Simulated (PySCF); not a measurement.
Species: C₆H₈Si.
Atom-mapped SMILES: `[CH:1]#[C:2][SiH:3]1[CH2:4][CH:5]=[CH:6][CH2:7]1` (hydrogens: H8 on C1; H9 on Si3; H10, H11 on C4; H12 on C5; H13 on C6; H14, H15 on C7)

Cartesian coordinates in Å at the GFN2-xTB level; atoms count from 1:
```
atom  x, y, z in Å
C1     3.276   -0.737   -0.169
C2     2.146   -0.469   -0.482
Si3    0.404   -0.056   -0.953
C4    -0.851   -1.230   -0.119
C5    -1.642   -0.335    0.789
C6    -1.351    0.954    0.835
C7    -0.238    1.483   -0.020
H8     4.264   -0.972    0.105
H9     0.292    0.026   -2.415
H10   -0.377   -2.025    0.461
H11   -1.518   -1.724   -0.828
H12   -2.431   -0.775    1.383
H13   -1.884    1.647    1.471
H14    0.520    1.958    0.605
H15   -0.616    2.263   -0.685
```

The closed-shell ground state was solved at several levels (PySCF, density fitting, gas phase, non-relativistic).

```json
{"level": "B3LYP/def2-SVPD", "basis functions": "208", "HOMO (eV)": "-6.90", "LUMO (eV)": "-0.25", "gap (eV)": "6.65", "dipole (D)": "0.20"}
{"level": "PBE0/pcSseg-1", "basis functions": "166", "HOMO (eV)": "-7.11", "LUMO (eV)": "0.02", "gap (eV)": "7.13", "dipole (D)": "0.17"}
```

Q: What might PBE0/def2-SVPD (208 basis functions) give for the same quantities?

A: HOMO -7.12 eV, LUMO -0.04 eV, gap 7.08 eV, dipole 0.23 D.

Q: Over all these levels, which gives the widest orbital gap and which the narrowest?

A: PBE0/pcSseg-1 (global hybrid, 25 % exact exchange) has the widest, 7.13 eV, and B3LYP/def2-SVPD (global hybrid, 20 % exact exchange) the narrowest, 6.65 eV. Functional and basis both differ between the two, so the spread mixes both effects.

Q: How far do the dipole and the HOMO energy spread over the levels?

A: The dipole runs from 0.17 to 0.23 D (mean 0.20 D) and the HOMO from -7.12 to -6.90 eV.

Wall times with 15 atoms in the input: TDDFT B3LYP/def2-SVPD, 44 s on one thread of Arm Neoverse V1; PBE0/pcSseg-1 NMR shielding, 75 s on one thread (processor not recorded); TDDFT PBE0/def2-SVPD, 94 s on one thread (processor not recorded). Each time covers all that its run computed. Some hosts were shared with other jobs, which can slow a run.
